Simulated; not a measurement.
The numbers below are computed, except where a source is named.
Ionisation of neutral dubnium, [Rn] 5f14 6d3 7s2, to Db+, [Rn] 5f14 6d2 7s2, under several functionals. Scalar-relativistic Kohn-Sham, spin-polarised, spherical densities, finite nucleus; open shells are filled with parallel spins first (spin-orbit coupling, left out, can overturn this in heavy ions); a radial shooting solver on a logarithmic mesh with Libxc functionals.

| functional | E(Db) (hartree) | Exc (hartree) | IE (eV) | -e(HOMO) (eV) | <r> HOMO (bohr) | IE error (eV) |
|---|---|---|---|---|---|---|
| BP86 | -39451.6972 | -606.7449 | 7.299 | 3.568 | 2.513 | +0.499 |
| Wu-Cohen GGA | -39445.9786 | -601.0679 | 7.216 | 3.482 | 2.511 | +0.416 |
| exchange-only LDA | -39418.1598 | -573.3876 | 6.405 | 2.783 | 2.559 | -0.395 |
| PW91 | -39451.0336 | -606.0910 | 7.233 | 3.509 | 2.517 | +0.433 |
| LDA (Slater exchange, Perdew-Zunger correlation) | -39429.6213 | -584.9523 | 7.322 | 3.568 | 2.508 | +0.522 |
| AM05 | -39430.7604 | -586.1339 | 7.199 | 3.468 | 2.501 | +0.399 |
| r2SCAN | -39453.1634 | -603.2850 | 7.342 | 3.619 | 2.476 | +0.542 |

NIST Atomic Spectra Database: 6.8 eV (theoretical). Closest: exchange-only LDA. The Delta-SCF values span 0.94 eV, the total energies 35.00 hartree. The highest occupied level is 6d. Open shells are spherical and high-spin; term and fine-structure splittings are not resolved. Spin-orbit splitting is averaged out at the scalar-relativistic level.

Time and hardware: 14 timed runs behind this took 0.37 to 0.43 s of wall time each (median 0.41 s), on one thread (processor not recorded).
